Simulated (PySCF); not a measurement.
H3BeFOSi, singlet, geometry from GFN2-xTB (such geometries of metal compounds can be far from the true shape).

Here is a job for PySCF.
```python
from pyscf import gto, scf, dft, tdscf

mol = gto.Mole()
mol.atom = '''
    Be    0.607897    0.199153    1.187850
    F     1.368338    0.427130    2.316873
    O    -0.049722   -0.037683   -0.018912
    Si   -0.810153   -0.246512   -1.434417
    H    -2.224635   -0.422597   -1.105635
    H    -0.225601   -1.434675   -2.056561
    H    -0.556474    0.969135   -2.207914
'''
mol.basis = '6-31g'
mol.charge = 0
mol.spin = 0
mol.verbose = 4
mol.build()

mf = dft.RKS(mol)
mf.xc = 'wb97x'
mf.kernel()
td = mf.TDA()
td.nstates = 5
td.kernel()
td.analyze()
```

Problem. What does this run give for the total energy, number of basis functions, excitation energies found, dipole moment, lowest excitation energy found?

Solution. 
total energy: -481.124556 Ha
number of basis functions: 46
excitation energies found: 7.76, 7.77, 9.33, 9.35, 9.89 eV
dipole moment: 2.29 D
lowest excitation energy found: 7.76 eV
